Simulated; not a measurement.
Values are calculated unless marked as measured or tabulated.
Question: Ionisation of neutral seaborgium, [Rn] 5f14 6d4 7s2, to [Rn] 5f14 6d3 7s2 as the strength of local exchange is varied. Level of theory: Dirac Kohn-Sham, Slater X-alpha exchange (alpha = 2/3 is LDA exchange), no correlation, spin-unpolarised, spherical densities, finite nucleus; open shells fill j = l - 1/2 first; Fermi nuclear charge, rms radius 5.97 fm (estimated from 0.836 A^(1/3) + 0.57 fm) (a radial shooting solver on a logarithmic mesh with Libxc functionals).

alpha  E(Sg) (hartree)  exchange (hartree)  IE (eV)  -e of the level emptied (eV)  <r> of it (bohr)
0.554      -40613.7362           -495.2156    5.986                 2.208 (6d3/2)             2.419
0.63       -40681.7323           -564.1520    6.742                 2.815 (6d3/2)             2.348
0.667      -40714.8793           -597.8002    7.125                 3.129 (6d3/2)             2.316
0.846      -40875.6428           -761.3884    9.110                 4.802 (6d3/2)             2.183
0.878      -40904.4530           -790.7735    9.487                 5.127 (6d3/2)             2.162
0.969      -40986.4987           -874.5695   10.597                 6.094 (6d3/2)             2.105
0.972      -40989.2064           -877.3379   10.635                 6.126 (6d3/2)             2.104
?          -41041.5929           -930.9327   11.371                 6.775 (6d3/2)             2.070

Which alpha was used in the last row?

Answer: alpha = 1.03. NIST Atomic Spectra Database: 7.8 +/- 0.5 eV (semi-empirical). The Delta-SCF value meets it near alpha = 0.73. Spin polarisation and multiplet splitting are left out, so open shells lie too high by an amount that depends on their filling.

Beside tabulated values, note that spin-unpolarised runs miss the spin-polarisation part of the exchange energy of open shells.

Time and hardware: 16 timed runs behind this needed 0.14 to 0.17 s of wall time each (median 0.15 s), on one thread (processor not recorded).
